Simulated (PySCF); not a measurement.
Predicted microwave data (PBE0/pcSseg-1 in PySCF (dipole) on a GFN2-xTB geometry, gas phase) for one isomer of C4H12N2O2Si:

| Property | Result |
| --- | --- |
| Rotational constants | A = 2492, B = 675.4, C = 635.0 MHz |
| Dipole components | \|μa\| = 1.15 D, \|μb\| = 0.49 D, \|μc\| = 0.80 D |
| Inertial defect | -155.16 u·Å² |
| κ | -0.96 |

Question: Which structure is it? (One computed conformer of each.)
A. `[CH2:1]=[CH:2][CH2:3][O:4][Si@@:5]([NH2:6])([OH:7])[NH:8][CH3:9]` with C1–C2–C3–O4 136°, C2–C3–O4–Si5 179°, C3–O4–Si5–N6 60°, O4–Si5–N6–H -66° and 77°, O4–Si5–O7–H -20°
B. `[CH3:1][CH2:2][NH:3][C:4](=[O:5])[Si@H:6]([NH2:7])[O:8][CH3:9]` with C1–C2–N3–C4 -118°, C2–N3–C4–O5 -1°, N3–C4–Si6–N7 120°, C4–Si6–N7–H 39° and 175°, C4–Si6–O8–C9 175°

Answer: A. It is C=CCO[Si@@](N)(O)NC, a near-prolate asymmetric top, point group C1. The candidates at the same level (rigid rotor, commonest isotopes):

```csv
SMILES,A (MHz),B (MHz),C (MHz),μa (D),μb (D),μc (D),Δ (u·Å²),point group,rotor
CCNC(=O)[Si@H](N)OC,2131,774.8,609.4,2.07,2.73,0.60,-60.10,C1,asymmetric top
C=CCO[Si@@](N)(O)NC,2492,675.4,635.0,1.15,0.49,0.80,-155.16,C1,near-prolate asymmetric top
```

`CCNC(=O)[Si@H](N)OC` has B 15 % too high. No structure here is proved a minimum.

Timing: of two timed runs behind this (PBE0/pcSseg-1 NMR shielding; inputs of 21 atoms), the shorter took 84 s of wall time and the longer 2.2 min, on one thread of Arm Neoverse N1 or Intel Xeon at 2.5 GHz. The hosts were shared with other jobs.
